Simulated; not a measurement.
A set of 12 reactions (redistribution), with CCSD(T)/CBS values in kJ/mol:

```
                                                                             reaction     ΔE
                   `[F][SnH2][F]` + `S[SiH](Cl)Cl` → `[F][SnH2][SH]` + `F[SiH](Cl)Cl`  -90.8
                                `ClBB[SeH]` + `C=CB(C)Cl` → `C=CB(C)BCl` + `ClB[SeH]`   28.9
       `[OH][AlH][SbH][Cl]` + `CC(C)[SiH3]` → `C[CH](C)[AlH][OH]` + `[SiH3][SbH][Cl]`   38.8
                          `C[AsH]C` + `[SiH3]BN[SiH3]` → `C[AsH]N[SiH3]` + `CB[SiH3]`  124.6
            `[NH2][SbH][SiH3]` + `C[O][Sn][O]C` → `C[O][SbH][SiH3]` + `C[O][Sn][NH2]`    4.7
                  `[SiH3]B[SiH2]Cl` + `O=CO[SiH3]` → `[SiH3]BO[SiH3]` + `O=C[SiH2]Cl`  -98.3
         `O=C=[N][GeH3]` + `BC1[SiH2][SiH2]1` → `[GeH3][CH]1[SiH2][SiH2]1` + `BN=C=O`  -20.8
              `[SiH3]B[SiH2]Cl` + `C=C([SiH3])S` → `B[SiH2]Cl` + `C=C(S)[SiH2][SiH3]`  -11.8
            `C[SiH2][SiH]1C=N1` + `CO[SiH](O)O` → `CO[SiH]1C=N1` + `C[SiH2][SiH](O)O`   50.7
`[AlH2][O][SnH2][SiH3]` + `C[SiH](O)Br` → `[CH3][SnH2][SiH3]` + `O[SiH](Br)[O][AlH2]`  -82.7
    `N[CH2][Zn][SiH3]` + `[F][AlH][CH2]CCl` → `[SiH3][AlH][CH2]CCl` + `N[CH2][Zn][F]`  111.9
          `FC(F)(F)[O][GeH2][Cl]` + `CO[SiH3]` → `C[O][GeH2][Cl]` + `FC(F)(F)O[SiH3]`    9.9
```

Isolated molecules relaxed with PBE0-D4/def2-TZVP; ΔE leaves out vibrations. CBS: MP2 limit from def2 TZ/QZ plus the TZ coupled-cluster correction, frozen cores. Functionals use def2-TZVPP. B3LYP here is the variant with VWN-RPA as its local correlation; programs differ in this. def2 core potentials past Kr. For As, Br, Ge, Sb, Se, Sn outer-core shells are correlated without core-valence functions, which leaves a few kJ/mol of doubt a bond. Scalar relativity is left out up to krypton. One conformer a species, not always the lowest.

Q: Give the mean, mean absolute and largest difference (level minus CCSD(T)/CBS, kJ/mol) for: PBE-D4, PBE0-D4, ωB97X-V, PBE0, B3LYP, HF/def2-TZVPP, SCS-MP2/def2-TZVPP, CCSD(T)/def2-TZVPP, HF/def2-QZVPP, MP2/def2-QZVPP, SCS-MP2/def2-QZVPP, HF/CBS(def2), MP2/CBS(def2), CCSD/CBS(def2). (Best estimate.)

A: Computed: 
```
             level  mean  mean absolute  largest
            PBE-D4   2.9            4.4     16.4
           PBE0-D4   1.8            2.8     15.9
           ωB97X-V   0.8            3.4      9.7
              PBE0   1.7            2.3     14.7
             B3LYP   0.0            2.4      8.1
     HF/def2-TZVPP  -2.6            4.2    -12.0
SCS-MP2/def2-TZVPP  -0.2            1.8     -4.6
CCSD(T)/def2-TZVPP   0.5            1.6     -3.4
     HF/def2-QZVPP  -3.1            4.2    -11.4
    MP2/def2-QZVPP   0.0            1.6      3.7
SCS-MP2/def2-QZVPP  -0.7            1.4     -6.7
      HF/CBS(def2)  -3.2            4.3    -11.3
     MP2/CBS(def2)   0.0            1.4      4.4
    CCSD/CBS(def2)  -1.0            1.1     -2.8
```

The largest T1 diagnostic in the set is 0.017, for `BN=C=O` (customary mark 0.02).

CCSD(T)/CBS is a level of theory with its own doubt, and the functionals carry their triple-zeta basis error, so these figures describe this set and don't rank the functionals.

Wall times of runs on species here (5 to 14 atoms): PBE-D4/def2-TZVPP single point (47 runs), 0.85 to 6.5 s each on 2 to 4 threads, plus one NVIDIA H100 GPU for 2 of the runs; PBE0-D4/def2-TZVPP single point (47 runs), 0.9 to 6.5 s each on 2 to 4 threads, plus one NVIDIA H100 GPU for 2 of the runs; wB97X-V/def2-TZVPP single point (47 runs), 1.7 to 17 s each on 2 to 4 threads, plus one NVIDIA H100 GPU for 2 of the runs; MP2/def2-QZVPP single point (43 runs), 2.5 to 55 s each on 2 to 4 threads, plus one NVIDIA H100 GPU for 2 of the runs; CCSD(T)/def2-TZVPP single point (45 runs), 2.2 s to 14 min each on 2 to 4 threads, plus one NVIDIA H100 GPU for 4 of the runs; PBE0-D4/def2-TZVP vibrational analysis (36 runs), 9.5 s to 5.2 min each on 2 to 4 threads. They ran on various AMD EPYC, Arm Neoverse and Intel Xeon processors (where recorded). Some hosts and some GPUs were shared, so the times are rough. The program was a development build.
